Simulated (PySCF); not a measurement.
Isomers of C5H8N2.

All values: PBE0/pcSseg-1 (PySCF) at GFN2-xTB geometries, gas phase, one conformer each.

(1) Rank by HOMO energy, highest first.
A. `[CH3:1]/[N:2]=[CH:3]\[C:4]#[C:5][CH2:6][NH2:7]` with C5–C6–N7–H 60° and -59°
B. `[CH2:1]=[CH:2][N:3]1[CH2:4][CH2:5][CH:6]=[N:7]1` with C1–C2–N3–C4 0°
C. `Cc1cn(C)cn1` (1,4-dimethylimidazole)
D. `[H]/[N:1]=[CH:2]\[C@H:3]1[CH:4]=[N:5][CH2:6][CH2:7]1` with N1–C2–C3–C4 105°
E. `[CH2:1]=[CH:2]/[CH:3]=[N:4]/[N:5]=[CH:6]/[CH3:7]` with C1–C2–C3–N4 -178°, C3–N4–N5–C6 -99°
F. `[CH2:1]=[CH:2][C:3]([CH:4]=[CH2:5])=[N:6][NH2:7]` with C1–C2–C3–C4 -138°, C2–C3–C4–C5 8°, C3–N6–N7–H 19° and 158°

(2) Rank by dipole moment, lowest first.
A. `[H]/[N:1]=[CH:2]\[C@H:3]1[CH:4]=[N:5][CH2:6][CH2:7]1` with N1–C2–C3–C4 105°
B. `[CH3:1]/[N:2]=[CH:3]\[C:4]#[C:5][CH2:6][NH2:7]` with C5–C6–N7–H 60° and -59°
C. `[CH2:1]=[CH:2][N:3]1[CH2:4][CH2:5][CH:6]=[N:7]1` with C1–C2–N3–C4 0°
D. `[CH2:1]=[CH:2]/[CH:3]=[N:4]/[N:5]=[CH:6]/[CH3:7]` with C1–C2–C3–N4 -178°, C3–N4–N5–C6 -99°
E. `[CH3:1][CH2:2][n:3]1[cH:4][cH:5][n:6][cH:7]1` with C1–C2–N3–C4 -84°
F. 1,4-dimethylimidazole, `n1cn(C)cc1C`

(3) Rank by HOMO–LUMO gap, lowest first.
A. `[CH3:1][CH2:2][n:3]1[cH:4][cH:5][n:6][cH:7]1` with C1–C2–N3–C4 -84° (1-ethylimidazole)
B. `[CH2:1]=[CH:2][C@@H:3]1[CH:4]=[N:5][NH:6][CH2:7]1` with C1–C2–C3–C4 -119°, C2–C3–C4–N5 -125°, C4–N5–N6–C7 11°, N5–N6–C7–C3 -13°, C2–C3–C7–N6 129°
C. `[CH2:1]=[CH:2]/[CH:3]=[N:4]/[N:5]=[CH:6]/[CH3:7]` with C1–C2–C3–N4 -178°, C3–N4–N5–C6 -99°
D. 1,4-dimethylimidazole, `Cc1cn(C)cn1`
E. `[CH3:1]/[N:2]=[CH:3]\[C:4]#[C:5][CH2:6][NH2:7]` with C5–C6–N7–H 60° and -59°
F. `[H]/[N:1]=[CH:2]\[C@H:3]1[CH:4]=[N:5][CH2:6][CH2:7]1` with N1–C2–C3–C4 105°

Answers

(1) B (-5.50 eV), F (-6.09 eV), C (-6.28 eV), E (-6.45 eV), A (-7.14 eV), D (-7.34 eV).

(2) B (1.36 D), D (1.74 D), A (2.30 D), C (2.53 D), F (3.84 D), E (4.27 D).

(3) C (5.41 eV), B (5.90 eV), E (6.03 eV), F (6.63 eV), D (7.07 eV), A (7.25 eV).

All values together:

| SMILES | μ (D) | HOMO (eV) | LUMO (eV) | lowest IAO charge (e) | highest IAO charge (e) | lowest Hirshfeld charge (e) | highest Hirshfeld charge (e) |
| --- | --- | --- | --- | --- | --- | --- | --- |
| C=C/C=N/N=C/C | 1.74 | -6.45 | -1.03 | -0.434 (C) | +0.163 (H) | -0.119 (C) | +0.051 (H) |
| C/N=C\C#CCN | 1.36 | -7.14 | -1.12 | -0.558 (N) | +0.250 (H) | -0.231 (N) | +0.113 (H) |
| CCn1ccnc1 | 4.27 | -6.55 | 0.70 | -0.425 (C) | +0.160 (H) | -0.219 (N) | +0.059 (H) |
| C=CN1CCC=N1 | 2.53 | -5.50 | 0.01 | -0.435 (C) | +0.170 (H) | -0.168 (C) | +0.057 (H) |
| [H]/N=C\[C@H]1C=NCC1 | 2.30 | -7.34 | -0.71 | -0.427 (N) | +0.240 (H) | -0.235 (N) | +0.107 (H) |
| C=C[C@@H]1C=NNC1 | 2.24 | -6.10 | -0.19 | -0.320 (C) | +0.273 (H) | -0.125 (N) | +0.127 (H) |
| CCn1cccn1 | 2.35 | -7.05 | 0.58 | -0.426 (C) | +0.168 (H) | -0.151 (N) | +0.060 (H) |
| C=C/C(C)=N/N=C | 1.82 | -6.46 | -1.02 | -0.458 (C) | +0.163 (H) | -0.123 (C) | +0.066 (C) |
| Cc1cn(C)cn1 | 3.84 | -6.28 | 0.79 | -0.431 (C) | +0.161 (H) | -0.219 (N) | +0.061 (H) |
| C=CC(C=C)=NN | 2.24 | -6.09 | -0.96 | -0.395 (N) | +0.284 (H) | -0.142 (N) | +0.133 (H) |

Conformers: `[CH2:1]=[CH:2]/[CH:3]=[N:4]/[N:5]=[CH:6]/[CH3:7]` with C1–C2–C3–N4 -178°, C3–N4–N5–C6 -99°; `[CH3:1]/[N:2]=[CH:3]\[C:4]#[C:5][CH2:6][NH2:7]` with C5–C6–N7–H 60° and -59°; `[CH3:1][CH2:2][n:3]1[cH:4][cH:5][n:6][cH:7]1` with C1–C2–N3–C4 -84°; `[CH2:1]=[CH:2][N:3]1[CH2:4][CH2:5][CH:6]=[N:7]1` with C1–C2–N3–C4 0°; `[H]/[N:1]=[CH:2]\[C@H:3]1[CH:4]=[N:5][CH2:6][CH2:7]1` with N1–C2–C3–C4 105°; `[CH2:1]=[CH:2][C@@H:3]1[CH:4]=[N:5][NH:6][CH2:7]1` with C1–C2–C3–C4 -119°, C2–C3–C4–N5 -125°, C4–N5–N6–C7 11°, N5–N6–C7–C3 -13°, C2–C3–C7–N6 129°; `[CH3:1][CH2:2][n:3]1[cH:4][cH:5][cH:6][n:7]1` with C1–C2–N3–C4 85°; `[CH2:1]=[CH:2]/[C:3]([CH3:4])=[N:5]/[N:6]=[CH2:7]` with C1–C2–C3–C4 -4°, C3–N5–N6–C7 104°; `[CH2:1]=[CH:2][C:3]([CH:4]=[CH2:5])=[N:6][NH2:7]` with C1–C2–C3–C4 -138°, C2–C3–C4–C5 8°, C3–N6–N7–H 19° and 158°.

Timing: 10 timed runs behind this (PBE0/pcSseg-1 NMR shielding; inputs of 15 atoms) needed 16 to 24 s of wall time each (median 17 s), on one thread of various Arm Neoverse and Intel Xeon processors (where recorded). Some hosts were shared with other jobs.
